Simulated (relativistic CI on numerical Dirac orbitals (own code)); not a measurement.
# One change at a time: Pa85+

Base calculation: Dirac-Coulomb-Breit CI, KLI orbitals optimised for each configuration, model QED, unscaled Slater integrals.

Configurations in the expansion (outside the closed core 1s2): 2s2 2p2, 2s 2p3, 2p4, 2s2 2p 3s, 2p3 3s, 2s2 2p 3p, 2p3 3p, 2s2 2p 3d, 2p3 3d, 2s 2p2 3s, 2s 2p2 3p, 2s 2p2 3d, 2s2 2p 4s, 2s2 2p 4p, 2s2 2p 4d, 2s2 2p 4f. Levels of other configurations are missing.

Variants: (1) Breit term removed; (2) non-relativistic limit. Shifts of the energy above 2s2 2p2 3P_0, in eV, for the lowest level and the first level of each name with at least 55 % of one term (blank where a level changes its place among those of its configuration and J or its character, or is not in the variant):

```tsv
Level	Base	Δ(1)	Δ(2)
2s2 2p2 3P_0	0.0	0.0	0.0
2s2 2p2 3P_1	3781.7	+47.0	-3781.7
2s2 2p2 1D_2	3798.6	+62.7	
2s2 2p2 3P_2	7628.1	+96.2	
2s2 2p2 1S_0	7714.4	+78.4	-7609.6
2s 2p3 3D°_3	8012.5	+83.3	-7724.8
2s 2p3 3P°_0	8109.0	+43.0	-7770.5
2s 2p3 1D°_2	8144.2	+69.5	
2s 2p3 3P°_1	8150.8	+54.1	
2p4 3P_2	8605.0	+22.2	-7936.6
2p4 1S_0	8693.7	+4.2	
2p4 3P_1	12417.8	+57.1	-11749.3
2p4 1D_2	12434.9	+72.7	-11716.3
2p4 3P_0	16310.3	+93.6	
2s2 2p 3s 3P°_0	17230.8	+73.4	-2792.8
2s2 2p 3s 3P°_1	17234.4	+76.6	-2796.5
2s2 2p 3p 3D_1	17354.2	+66.9	
2s2 2p 3p 3P_0	17427.6	+59.6	-2883.3
2s 2p2 3s 3P_0	17694.7	+28.5	-3051.0
2s2 2p 3d 3F°_2	18585.5	+80.5	
2s2 2p 3s 3P°_2	21096.2	+118.5	-6658.2
2s2 2p 3s 1P°_1	21108.6	+117.5	-6654.1
```

At this charge energies of transitions that change n are usually good to better than 1 %, and those within a shell (Δn = 0) to a few per cent.

Ionisation energy from the two ground configurations alone: base 30223 eV; Breit term removed 30310.7 eV. The NIST ASD value (theoretical) is 30230 eV.

LS names give the leading component of a level, which can be under half, so a name can repeat, a term be missing and a line seem to break the LS rules.

Time and hardware: 3 timed runs behind this took 0.49 to 1.7 s of wall time each, on one thread (processor not recorded).
